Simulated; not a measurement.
Values are calculated unless marked as measured or tabulated.
All-electron atom: the argon ion Ar4+ in [Ne] 3s2 3p2 (the NIST ground configuration).

Code: a radial shooting solver on a logarithmic mesh with Libxc functionals. Model: scalar-relativistic Kohn-Sham, LDA (Slater exchange, Perdew-Wang correlation), spin-unpolarised, spherical densities, point nucleus.

Energy parts (hartree):
part                       energy
total                  -522.47055
kinetic                 524.97451
electron-nucleus      -1214.26884
Hartree                 194.20655
exchange-correlation    -27.38276

Orbitals (lengths in bohr, moments of r in powers of bohr; r(90%) holds 90 % of the orbital's charge):
orbital  occ.  eigenvalue (hartree)  r(90%)
1s          2             -116.9079   0.153
2s          2             -13.37139   0.647
2p          6             -10.95608   0.622
3s          2              -2.99709    1.85
3p          2              -2.41118    2.01
3d          0              -1.56529    2.34
4s          0              -1.13574    4.01

The highest occupied level is 3p at -65.612 eV. For comparison, the ionisation energy in NIST's Atomic Spectra Database is 74.8 eV (semi-empirical). In exact Kohn-Sham theory the highest level is minus the ionisation energy, but local and semilocal functionals leave it too shallow, through self-interaction and a potential that decays too fast; potentials with the right tail come closer. Summed over all electrons, <r^2> = 9.186 bohr^2, which gives a Langevin (diamagnetic) susceptibility term of -7.28 x 10^-6 cm^3/mol. The density falls to 0.001 e/bohr^3 at r = 2.78 bohr.

Beside tabulated values, note that spin-unpolarised runs miss the spin-polarisation part of the exchange energy of open shells.

The run behind this took 0.09 s of wall time on one thread (processor not recorded).
